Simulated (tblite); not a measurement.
Compound: C₄H₉N₂PS.
SMILES with atom numbers: `[CH3:1][N:2]1[CH:3]=[CH:4][N:5]([CH3:6])[PH:7]1=[S:8]` (hydrogens: H9, H10, H11 on C1; H12 on C3; H13 on C4; H14, H15, H16 on C6; H17 on P7)

Method: GFN2-xTB as coded in tblite; computed harmonic values from a numerical Hessian at the method's own geometry, unscaled. The method is semi-empirical: single wavenumbers can be off by several per cent or more. Modes of hydrogen on phosphorus can be 10 to 20 % off.

How many normal modes are there?

17 atoms, non-linear: 3N − 6 = 45.

What is the point group of the computed structure, and how do the modes divide by symmetry?

Cs. The vibrations span 24 a′ + 21 a″.

How many distinct wavenumbers does the calculation give?

45: Cs has no degenerate species.

How many fundamentals are allowed in the infrared by symmetry?

45 of 45: in Cs every mode is allowed. All fundamentals are allowed in the Raman spectrum.

How large is the harmonic zero-point energy?

Half the sum of the wavenumbers, 28313 cm⁻¹, or 3.510 eV from 45 modes, 1.728 eV of it from above 1550 cm⁻¹.

What thermal excitation has the softest real mode at 77 K?

θ = hcν̃/k = 85 K for 59.3 cm⁻¹, so N1/N0 = 0.33 and ⟨v⟩ = 1/(exp(θ/T) − 1) = 0.49.

Hardware: one thread of an Arm Neoverse V2 (shared host). Cost: 0.56 s. The figure is for the frequency step alone.
